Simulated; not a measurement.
Consider the formal exchange of groups at the Al–Si bond: `C[SiH2][AlH][O][SiH3]` + `FC(F)(F)Br` → `[SiH3][O][AlH][Br]` + `C[SiH2]C(F)(F)F`.

Isolated molecules relaxed with PBE0-D4/def2-TZVP; ΔE leaves out vibrations. CCSD(T)/CBS is the MP2 limit (def2-TZVPP, def2-QZVPP) plus CCSD(T) − MP2 in def2-TZVPP, frozen cores. DFT in def2-TZVPP. B3LYP here is the variant with VWN-RPA as its local correlation; programs differ in this. For Br outer-core shells are correlated without core-valence functions, which leaves a few kJ/mol of doubt a bond. Scalar relativity is left out up to krypton. One conformer a species, not always the lowest.

| level | ΔE (kcal/mol) | difference from CCSD(T)/CBS |
| --- | --- | --- |
| PBE-D4 | -46.5 | 7.3 |
| r2SCAN-D4 | -51.4 | 2.4 |
| PBE0-D4 | -49.1 | 4.7 |
| B3LYP-D4 | -51.9 | 1.9 |
| ωB97X-V | -52.3 | 1.5 |
| ωB97M-V | -53.9 | -0.1 |
| B2PLYP | -53.7 | 0.1 |
| PBE | -46.9 | 6.9 |
| r2SCAN | -51.6 | 2.2 |
| PBE0 | -49.5 | 4.3 |
| B3LYP | -52.5 | 1.3 |
| HF/def2-TZVPP | -59.0 | -5.2 |
| MP2/def2-TZVPP | -54.5 | -0.7 |
| SCS-MP2/def2-TZVPP | -54.3 | -0.5 |
| CCSD/def2-TZVPP | -53.4 | 0.4 |
| CCSD(T)/def2-TZVPP | -52.3 | 1.5 |
| HF/def2-QZVPP | -59.0 | -5.2 |
| MP2/def2-QZVPP | -55.3 | -1.5 |
| SCS-MP2/def2-QZVPP | -55.2 | -1.4 |
| HF/CBS(def2) | -59.0 | -5.2 |
| MP2/CBS(def2) | -56.0 | -2.2 |
| CCSD/CBS(def2) | -54.9 | -1.1 |
| CCSD(T)/CBS | -53.8 | 0 |

Largest T1 diagnostic among the species: 0.012.

From PBE to PBE0 (25 % exact exchange), in def2-TZVPP and without D4, ΔE moves by −2.6 kcal/mol. In def2-TZVPP, CCSD(T) changes the Hartree–Fock value by +6.7 kcal/mol (the triples alone add +1.1 kcal/mol) and MP2 changes it by +4.5 kcal/mol.

CCSD(T)/CBS has its own doubt, a few kJ/mol and more with outer-core shells, so smaller differences from it don't rank the levels.

Wall-clock times of runs on species here (5 to 14 atoms): PBE-D4/def2-TZVPP single point (4 runs), 1.1 to 2.7 s each on 4 threads; wB97X-V/def2-TZVPP single point (4 runs), 3.8 to 8.5 s each on 4 threads; CCSD(T)/def2-QZVPP single point, 17 s on one NVIDIA H100 GPU, with 2 threads; CCSD(T)/def2-TZVPP single point (4 runs), 18 s to 7.1 min each on 4 threads. They ran on various Arm Neoverse and Intel Xeon processors (where recorded). Some hosts and some GPUs were shared with other jobs. The program was a development build.
